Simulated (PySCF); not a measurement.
PySCF input file for C₃H₄O₂Si, SMILES O=C1C=C[SiH2]O1, PBE/def2-TZVP. The structure is a stationary point at PBE-D3(BJ)/def2-SVP. This is a generated structure with no PubChem entry under its InChIKey; it may be hypothetical.

```python
import numpy as np
from pyscf import gto, scf, dft, lo
from pyscf.data import radii
from pyscf.prop.polarizability import rks as pol

mol = gto.M(
    atom='''
    O    -0.37825107   -2.30470403    0.00000000
    C    -0.11690748   -1.12503888    0.00000000
    C     1.26686553   -0.52817134    0.00000000
    C     1.34853814    0.82280275   -0.00000000
    Si   -0.42501766    1.43659667   -0.00000000
    O    -1.09244649   -0.14837105   -0.00000000
    H     2.11625282   -1.22984738    0.00000000
    H     2.30589373    1.36508983   -0.00000000
    H    -0.84864800    2.17972483   -1.23048204
    H    -0.84864800    2.17972483    1.23048205
    ''',
    basis='def2-TZVP',
    charge=0,
    spin=0,
    symmetry=True,
    max_memory=1600,
    verbose=4,
)
mf = dft.RKS(mol, xc='pbe').density_fit(auxbasis='def2-universal-jkfit')
mf.grids.level = 3
mf.conv_tol = 1e-10
mf.max_cycle = 100
mf.kernel()
mf.analyze()

# [left out here: the lines that compute and print the populations, bond orders, multipoles, ESP charges and polarizability]
```

Output:

```
PySCF version 2.14.0

[INPUT] verbose = 4
[INPUT] num. atoms = 10
[INPUT] num. electrons = 52
[INPUT] charge = 0
[INPUT] spin (= nelec alpha-beta = 2S) = 0
[INPUT] symmetry True subgroup None
[INPUT] Mole.unit = angstrom
[INPUT] Symbol           X                Y                Z      unit          X                Y                Z       unit  Magmom
[INPUT]  1 O     -0.378251070000  -2.304704030000   0.000000000000 AA   -0.714790928624  -4.355259414881   0.000000000000 Bohr   0.0
[INPUT]  2 C     -0.116907480000  -1.125038880000   0.000000000000 AA   -0.220923119113  -2.126015362687   0.000000000000 Bohr   0.0
[INPUT]  3 C      1.266865530000  -0.528171340000   0.000000000000 AA    2.394028888352  -0.998099179445   0.000000000000 Bohr   0.0
[INPUT]  4 C      1.348538140000   0.822802750000   0.000000000000 AA    2.548367753130   1.554871852039   0.000000000000 Bohr   0.0
[INPUT]  5 Si    -0.425017660000   1.436596670000   0.000000000000 AA   -0.803166975504   2.714774257762   0.000000000000 Bohr   0.0
[INPUT]  6 O     -1.092446490000  -0.148371050000   0.000000000000 AA   -2.064424671842  -0.280380649314   0.000000000000 Bohr   0.0
[INPUT]  7 H      2.116252820000  -1.229847380000   0.000000000000 AA    3.999138240138  -2.324074723214   0.000000000000 Bohr   0.0
[INPUT]  8 H      2.305893730000   1.365089830000   0.000000000000 AA    4.357507622052   2.579645914129   0.000000000000 Bohr   0.0
[INPUT]  9 H     -0.848648000000   2.179724830000  -1.230482040000 AA   -1.603712296160   4.119082955614  -2.325274056796 Bohr   0.0
[INPUT] 10 H     -0.848648000000   2.179724830000   1.230482050000 AA   -1.603712296160   4.119082955614   2.325274075693 Bohr   0.0

nuclear repulsion = 277.31618956803
point group symmetry = Cs
symmetry origin: [-1.09022658e-09  1.09022654e-09  3.63408867e-10]
symmetry axis x: [ 1.00000000e+00  4.01273079e-09 -2.01809198e-10]
symmetry axis y: [ 4.01273079e-09 -1.00000000e+00 -2.30067003e-10]
symmetry axis z: [ 2.01809199e-10 -2.30066999e-10  1.00000000e+00]
num. orbitals of irrep A' = 146
num. orbitals of irrep A" = 70
number of shells = 84
number of NR pGTOs = 325
number of NR cGTOs = 216
basis = def2-TZVP
ecp = {}


[settings echo left out]
init E= -556.992546992441
HOMO (A") = -0.324421907078992  LUMO (A") = -0.153387064037707  gap/eV = 4.65410
cycle= 1 E= -556.137626157162  delta_E= 0.855  |g|=  1.1  |ddm|= 2.74
HOMO (A') = -0.065855818920083  LUMO (A") = -0.0579466081047917  gap/eV = 0.21522
cycle= 2 E= -554.047791830395  delta_E= 2.09  |g|= 3.11  |ddm|= 4.42
HOMO (A") = -0.246369712811287  LUMO (A") = -0.101315878507149  gap/eV = 3.94712
cycle= 3 E= -556.208979848621  delta_E= -2.16  |g|= 0.783  |ddm|= 4.14
HOMO (A') = -0.234981927984656  LUMO (A") = -0.107697420459789  gap/eV = 3.46359
cycle= 4 E= -556.340343682033  delta_E= -0.131  |g|= 0.322  |ddm|= 0.841
HOMO (A') = -0.237394409809141  LUMO (A") = -0.11551569001063  gap/eV = 3.31649
cycle= 5 E= -556.355429340119  delta_E= -0.0151  |g|= 0.157  |ddm|= 0.264
HOMO (A') = -0.239178910344087  LUMO (A") = -0.109321406573339  gap/eV = 3.53360
cycle= 6 E= -556.360636864845  delta_E= -0.00521  |g|= 0.0352  |ddm|= 0.116
HOMO (A') = -0.241120113621584  LUMO (A") = -0.110368511281894  gap/eV = 3.55793
cycle= 7 E= -556.360968991642  delta_E= -0.000332  |g|= 0.00811  |ddm|= 0.0374
HOMO (A') = -0.241559996857688  LUMO (A") = -0.110018985449607  gap/eV = 3.57941
cycle= 8 E= -556.360980672958  delta_E= -1.17e-05  |g|= 0.00503  |ddm|= 0.0102
HOMO (A') = -0.241735698754752  LUMO (A") = -0.110219321096736  gap/eV = 3.57874
cycle= 9 E= -556.360985279277  delta_E= -4.61e-06  |g|= 0.00239  |ddm|= 0.00432
HOMO (A') = -0.241828880630052  LUMO (A") = -0.110292939406651  gap/eV = 3.57928
cycle= 10 E= -556.360986716377  delta_E= -1.44e-06  |g|= 0.000638  |ddm|= 0.00203
HOMO (A') = -0.241757173956444  LUMO (A") = -0.110229281361939  gap/eV = 3.57906
cycle= 11 E= -556.360986802161  delta_E= -8.58e-08  |g|= 0.000185  |ddm|= 0.000718
HOMO (A') = -0.241771882607225  LUMO (A") = -0.110244143642926  gap/eV = 3.57905
cycle= 12 E= -556.360986810485  delta_E= -8.32e-09  |g|= 1.97e-05  |ddm|= 0.000198
HOMO (A') = -0.241768142659957  LUMO (A") = -0.110241461111283  gap/eV = 3.57902
cycle= 13 E= -556.360986810592  delta_E= -1.07e-10  |g|= 9.42e-06  |ddm|= 3.82e-05
HOMO (A') = -0.241768096405053  LUMO (A") = -0.110242106973477  gap/eV = 3.57900
cycle= 14 E= -556.360986810612  delta_E= -2.07e-11  |g|= 1.83e-06  |ddm|= 8.59e-06
HOMO (A') = -0.241768758955111  LUMO (A") = -0.110242060404417  gap/eV = 3.57902
Extra cycle  E= -556.360986810609  delta_E= 2.84e-12  |g|= 4.61e-06  |ddm|= 6.61e-06
converged SCF energy = -556.360986810609
**** SCF Summaries ****
Total Energy =                        -556.360986810609461
Nuclear Repulsion Energy =             277.316189568030040
One-electron Energy =                -1315.581870565074041
Two-electron Energy =                  481.904694186434540
Two-electron Coulomb Energy =          537.299134191875964
[...]
pop of  1 C 3dz^2         0.00161
pop of  1 C 3dxz          0.00132
pop of  1 C 3dx2-y2       0.00306
pop of  1 C 4dxy          0.00083
pop of  1 C 4dyz          0.00025
pop of  1 C 4dz^2         0.00024
pop of  1 C 4dxz          0.00010
pop of  1 C 4dx2-y2       0.00077
pop of  1 C 4f-3          0.00095
pop of  1 C 4f-2          0.00003
pop of  1 C 4f-1          0.00109
pop of  1 C 4f+0          0.00063
pop of  1 C 4f+1          0.00051
pop of  1 C 4f+2          0.00015
pop of  1 C 4f+3          0.00066
pop of  2 C 1s            1.99985
pop of  2 C 2s            1.02926
pop of  2 C 3s            0.00391
pop of  2 C 4s            0.00088
pop of  2 C 5s            0.00010
pop of  2 C 2px           1.05987
pop of  2 C 2py           1.06271
pop of  2 C 2pz           0.95845
pop of  2 C 3px           0.00377
pop of  2 C 3py           0.00597
pop of  2 C 3pz           0.00150
pop of  2 C 4px           0.00101
pop of  2 C 4py           0.00114
pop of  2 C 4pz           0.00024
pop of  2 C 3dxy          0.00081
pop of  2 C 3dyz          0.00096
pop of  2 C 3dz^2         0.00196
pop of  2 C 3dxz          0.00036
pop of  2 C 3dx2-y2       0.00239
pop of  2 C 4dxy          0.00062
pop of  2 C 4dyz          0.00013
pop of  2 C 4dz^2         0.00030
pop of  2 C 4dxz          0.00011
pop of  2 C 4dx2-y2       0.00037
pop of  2 C 4f-3          0.00092
pop of  2 C 4f-2          0.00004
pop of  2 C 4f-1          0.00055
pop of  2 C 4f+0          0.00028
pop of  2 C 4f+1          0.00043
pop of  2 C 4f+2          0.00005
pop of  2 C 4f+3          0.00025
pop of  3 C 1s            1.99985
pop of  3 C 2s            1.07907
pop of  3 C 3s            0.00288
pop of  3 C 4s            0.00145
pop of  3 C 5s            0.00014
pop of  3 C 2px           1.17599
pop of  3 C 2py           1.10366
pop of  3 C 2pz           0.94651
pop of  3 C 3px           0.00244
pop of  3 C 3py           0.00368
pop of  3 C 3pz           0.00265
pop of  3 C 4px           0.00074
pop of  3 C 4py           0.00090
pop of  3 C 4pz           0.00027
pop of  3 C 3dxy          0.00089
pop of  3 C 3dyz          0.00066
pop of  3 C 3dz^2         0.00234
pop of  3 C 3dxz          0.00049
pop of  3 C 3dx2-y2       0.00165
pop of  3 C 4dxy          0.00058
pop of  3 C 4dyz          0.00016
pop of  3 C 4dz^2         0.00027
pop of  3 C 4dxz          0.00020
pop of  3 C 4dx2-y2       0.00034
pop of  3 C 4f-3          0.00099
pop of  3 C 4f-2          0.00003
pop of  3 C 4f-1          0.00045
pop of  3 C 4f+0          0.00029
pop of  3 C 4f+1          0.00063
pop of  3 C 4f+2          0.00004
pop of  3 C 4f+3          0.00007
pop of  4 Si 1s           1.99998
pop of  4 Si 2s           1.99957
pop of  4 Si 3s           1.03978
pop of  4 Si 4s           0.00537
pop of  4 Si 5s           0.00037
pop of  4 Si 2px          1.99979
pop of  4 Si 2py          1.99978
pop of  4 Si 2pz          1.99980
pop of  4 Si 3px          0.64675
pop of  4 Si 3py          0.55306
pop of  4 Si 3pz          0.86957
pop of  4 Si 4px          0.00945
pop of  4 Si 4py          0.01063
pop of  4 Si 4pz          0.01048
pop of  4 Si 5px          0.00130
pop of  4 Si 5py          0.00112
pop of  4 Si 5pz          0.00056
pop of  4 Si 6px          0.00012
pop of  4 Si 6py          0.00013
pop of  4 Si 6pz          0.00007
pop of  4 Si 3dxy         0.00432
pop of  4 Si 3dyz         0.01608
pop of  4 Si 3dz^2        0.00646
pop of  4 Si 3dxz         0.00715
pop of  4 Si 3dx2-y2      0.00796
pop of  4 Si 4dxy         0.00244
pop of  4 Si 4dyz         0.00254
pop of  4 Si 4dz^2        0.00107
pop of  4 Si 4dxz         0.00105
pop of  4 Si 4dx2-y2      0.00217
pop of  4 Si 4f-3         0.00020
pop of  4 Si 4f-2         0.00044
pop of  4 Si 4f-1         0.00106
pop of  4 Si 4f+0         0.00021
pop of  4 Si 4f+1         0.00029
pop of  4 Si 4f+2         0.00056
pop of  4 Si 4f+3         0.00046
pop of  5 O 1s            1.99993
pop of  5 O 2s            1.65395
pop of  5 O 3s            0.00310
pop of  5 O 4s            0.00108
pop of  5 O 5s            0.00011
pop of  5 O 2px           1.66506
pop of  5 O 2py           1.43799
pop of  5 O 2pz           1.74162
pop of  5 O 3px           0.00304
pop of  5 O 3py           0.00474
pop of  5 O 3pz           0.00344
pop of  5 O 4px           0.00055
pop of  5 O 4py           0.00092
pop of  5 O 4pz           0.00031
pop of  5 O 3dxy          0.00416
pop of  5 O 3dyz          0.00029
pop of  5 O 3dz^2         0.00242
pop of  5 O 3dxz          0.00274
pop of  5 O 3dx2-y2       0.00205
pop of  5 O 4dxy          0.00039
pop of  5 O 4dyz          0.00012
pop of  5 O 4dz^2         0.00038
pop of  5 O 4dxz          0.00030
pop of  5 O 4dx2-y2       0.00027
pop of  5 O 4f-3          0.00014
pop of  5 O 4f-2          0.00001
pop of  5 O 4f-1          0.00017
pop of  5 O 4f+0          0.00015
pop of  5 O 4f+1          0.00011
pop of  5 O 4f+2          0.00004
pop of  5 O 4f+3          0.00021
pop of  6 H 1s            0.84703
pop of  6 H 2s            0.00589
pop of  6 H 3s            0.00305
pop of  6 H 2px           0.00046
pop of  6 H 2py           0.00038
pop of  6 H 2pz           0.00011
pop of  7 H 1s            0.84902
pop of  7 H 2s            0.00495
pop of  7 H 3s            0.00281
pop of  7 H 2px           0.00056
pop of  7 H 2py           0.00021
pop of  7 H 2pz           0.00013
pop of  8 H 1s            1.06999
pop of  8 H 2s            0.00412
pop of  8 H 3s            0.00094
pop of  8 H 2px           0.00048
pop of  8 H 2py           0.00087
pop of  8 H 2pz           0.00284
pop of  9 H 1s            1.06999
pop of  9 H 2s            0.00412
pop of  9 H 3s            0.00094
pop of  9 H 2px           0.00048
pop of  9 H 2py           0.00087
pop of  9 H 2pz           0.00284
 [note: PySCF takes these on meta-Lowdin orbitals]
 ** Mulliken atomic charges  **
charge of    0O =     -0.38671
charge of    1C =      0.46123
charge of    2C =     -0.13919
charge of    3C =     -0.33034
charge of    4Si =      0.79788
charge of    5O =     -0.52978
charge of    6H =      0.14308
charge of    7H =      0.14232
charge of    8H =     -0.07925
charge of    9H =     -0.07925
Dipole moment(X, Y, Z, Debye):  2.31576,  3.61934,  0.00000
Mulliken charges [-0.2315  0.2549 -0.1991 -0.1619  0.3474 -0.2524  0.1301  0.1354 -0.0115
 -0.0115] spin [0. 0. 0. 0. 0. 0. 0. 0. 0. 0.]
lowdin charges [ 0.153  -0.4761 -0.1343 -0.2232  0.2742  0.1585  0.1518  0.1401 -0.0221
 -0.0221] spin [0. 0. 0. 0. 0. 0. 0. 0. 0. 0.]
meta_lowdin charges [-0.3867  0.4612 -0.1392 -0.3303  0.7979 -0.5298  0.1431  0.1423 -0.0792
 -0.0792] spin [0. 0. 0. 0. 0. 0. 0. 0. 0. 0.]
IAO charges [-0.3981  0.4765 -0.1764 -0.4101  0.9448 -0.5625  0.1741  0.1718 -0.1101
 -0.1101] spin [0. 0. 0. 0. 0. 0. 0. 0. 0. 0.]
bond order O1-C2: Mayer 2.108, Wiberg (Lowdin) 2.688
bond order O1-C3: Mayer 0.002, Wiberg (Lowdin) 0.172
bond order C2-C3: Mayer 1.014, Wiberg (Lowdin) 1.162
bond order C2-C4: Mayer -0.001, Wiberg (Lowdin) 0.246
bond order C3-C4: Mayer 1.831, Wiberg (Lowdin) 2.008
bond order C2-Si5: Mayer 0.042, Wiberg (Lowdin) 0.235
bond order C3-Si5: Mayer 0.116, Wiberg (Lowdin) 0.315
bond order C4-Si5: Mayer 0.976, Wiberg (Lowdin) 1.096
bond order O1-O6: Mayer 0.039, Wiberg (Lowdin) 0.177
bond order C2-O6: Mayer 1.155, Wiberg (Lowdin) 1.610
bond order C3-O6: Mayer -0.014, Wiberg (Lowdin) 0.140
bond order Si5-O6: Mayer 1.049, Wiberg (Lowdin) 1.341
bond order C3-H7: Mayer 0.937, Wiberg (Lowdin) 0.832
bond order C3-H8: Mayer 0.010, Wiberg (Lowdin) 0.110
bond order C4-H8: Mayer 0.921, Wiberg (Lowdin) 0.859
bond order Si5-H9: Mayer 0.920, Wiberg (Lowdin) 0.928
bond order Si5-H10: Mayer 0.920, Wiberg (Lowdin) 0.928
dipole / D [2.3158 3.6193 0.    ] traceless quadrupole (Buckingham) / D A [[ 4.0791 -3.4559 -0.    ]
 [-3.4559 -4.8033  0.    ]
 [-0.      0.      0.7242]]
ESP charges [-0.4659  0.6473 -0.2051 -0.3037  0.4553 -0.3755  0.1567  0.1872 -0.0482
 -0.0482]
Isotropic polarizability 64.9113650386
Polarizability anisotropy 36.7976274088
 [note: in bohr^3; PySCF takes the anisotropy from the diagonal elements only, leaving out the xy element (-3.73), so the full anisotropy is slightly larger]
```

The calculation finished and met its thresholds.
